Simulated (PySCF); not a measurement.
Isomers of C9H13F, mass 140.100 u with the commonest isotopes. Theory: PBE0-D3(BJ)/def2-SVP geometry optimisation, gas phase (PySCF 2.14.0). One conformer each, none proved a minimum here; rigid rotors.

**Question.** Order these by rotational constant B, smallest first.
A. `[CH2:1]=[CH:2][C:3]1=[CH:4][C@@H:5]([F:6])[C@H:7]([CH2:8][CH3:9])[CH2:10]1` with C1–C2–C3–C4 177°, C5–C7–C8–C9 61°, C3–C4–C5–F6 -136°, C4–C5–C7–C8 149°, C5–C7–C10–C3 -21°, C2–C3–C10–C7 -169°
B. `[CH2:1]=[CH:2]/[C:3](=[CH:4]\[CH2:5][F:6])[C:7](=[CH2:8])[CH2:9][CH3:10]` with C1–C2–C3–C4 -161°, C3–C4–C5–F6 -169°, C2–C3–C7–C8 43°, C3–C7–C9–C10 65°
C. `[CH3:1][CH2:2][C@@:3]12[CH:4]=[CH:5][C@@:6]([F:7])([CH2:8][CH2:9]1)[CH2:10]2` with C1–C2–C3–C4 60°

**Answer.** A (776.5 MHz), B (842.5 MHz), C (1026 MHz).

**Question.** Order these by out-of-plane moment Σ m c² = (Ia + Ib − Ic)/2, smallest first.
A. `[CH2:1]=[CH:2][C:3]1=[CH:4][C@@H:5]([F:6])[C@H:7]([CH2:8][CH3:9])[CH2:10]1` with C1–C2–C3–C4 177°, C5–C7–C8–C9 61°, C3–C4–C5–F6 -136°, C4–C5–C7–C8 149°, C5–C7–C10–C3 -21°, C2–C3–C10–C7 -169°
B. `[CH3:1][CH2:2][C@@:3]12[CH:4]=[CH:5][C@@:6]([F:7])([CH2:8][CH2:9]1)[CH2:10]2` with C1–C2–C3–C4 60°
C. `[CH2:1]=[CH:2]/[C:3](=[CH:4]\[CH2:5][F:6])[C:7](=[CH2:8])[CH2:9][CH3:10]` with C1–C2–C3–C4 -161°, C3–C4–C5–F6 -169°, C2–C3–C7–C8 43°, C3–C7–C9–C10 65°

**Answer.** A (16.26 u·Å²), C (78.48 u·Å²), B (80.40 u·Å²).

**Question.** Order these by radius of gyration √(Σ m r²/M), smallest first.
A. `[CH2:1]=[CH:2]/[C:3](=[CH:4]\[CH2:5][F:6])[C:7](=[CH2:8])[CH2:9][CH3:10]` with C1–C2–C3–C4 -161°, C3–C4–C5–F6 -169°, C2–C3–C7–C8 43°, C3–C7–C9–C10 65°
B. `[CH3:1][CH2:2][C@@:3]12[CH:4]=[CH:5][C@@:6]([F:7])([CH2:8][CH2:9]1)[CH2:10]2` with C1–C2–C3–C4 60°
C. `[CH2:1]=[CH:2][C:3]1=[CH:4][C@@H:5]([F:6])[C@H:7]([CH2:8][CH3:9])[CH2:10]1` with C1–C2–C3–C4 177°, C5–C7–C8–C9 61°, C3–C4–C5–F6 -136°, C4–C5–C7–C8 149°, C5–C7–C10–C3 -21°, C2–C3–C10–C7 -169°

**Answer.** B (2.090 Å), C (2.432 Å), A (2.461 Å).

```json
{"SMILES": "CC[C@@]12C=C[C@@](F)(CC1)C2", "point group": "C1", "Ia (u·Å²)": "199.57", "Ib (u·Å²)": "492.73", "Ic (u·Å²)": "531.50", "κ": "-0.91", "μa (D)": "1.59", "μb (D)": "1.01", "μc (D)": "0.46"}
{"SMILES": "C=C/C(=C\\CF)C(=C)CC", "point group": "C1", "Ia (u·Å²)": "327.27", "Ib (u·Å²)": "599.86", "Ic (u·Å²)": "770.17", "κ": "-0.58", "μa (D)": "1.22", "μb (D)": "0.75", "μc (D)": "0.73"}
{"SMILES": "C=CC1=C[C@@H](F)[C@H](CC)C1", "point group": "C1", "Ia (u·Å²)": "194.15", "Ib (u·Å²)": "650.83", "Ic (u·Å²)": "812.46", "κ": "-0.84", "μa (D)": "1.04", "μb (D)": "1.36", "μc (D)": "0.71"}
```

Run times: 3 timed runs behind this (PBE0-D3(BJ)/def2-SVP geometry optimisation; inputs of 23 atoms) needed 2.3 to 13 min of wall time each, on one thread of Intel Xeon Platinum 8259CL (where recorded). Some hosts were shared with other jobs.
